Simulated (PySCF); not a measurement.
Exercise with solution: oscillator strength and radiative lifetime

B(H)3(HNMe2) (C₂H₁₀BN), SMILES B.CNC (of its parts, which are bonded in the computed structure), neutral, multiplicity 1.

Geometry: PBE-D3(BJ)/def2-SVP. The isomer is the one that the SMILES or the coordinates give; other isomers of the formula were not compared.

TDA-PBE/def2-SVPD run with PySCF puts the first singlet state with f over 0.02 at 7.35 eV (vertical), with the transition dipole (0.000, 0.000, -0.427) in atomic units.

Task: Find the oscillator strength, the wavelength and the radiative lifetime that this transition would have in vacuum if emission retraced absorption.

Result: 
|μ|² = 0.1823 au, so |μ| = 1.09 D. ΔE = 7.35/27.211 = 0.2701 hartree. f = (2/3) ΔE |μ|² = 0.033 (the program prints 0.033).
λ = 1239.84/7.35 = 169 nm; ν = 59282 cm⁻¹.
Einstein's coefficient A = 0.6670 ν² f s⁻¹ (ν in cm⁻¹) = 7.7e7 s⁻¹, so τ = 1/A = 13 ns. This state is S7; the lower singlets have f = 0.013, 0.014, 0.007, 0.002, 0.003, 0.019. The figure is the radiative limit of this one transition; relaxation, internal conversion, crossing to triplets and a medium change what is measured.
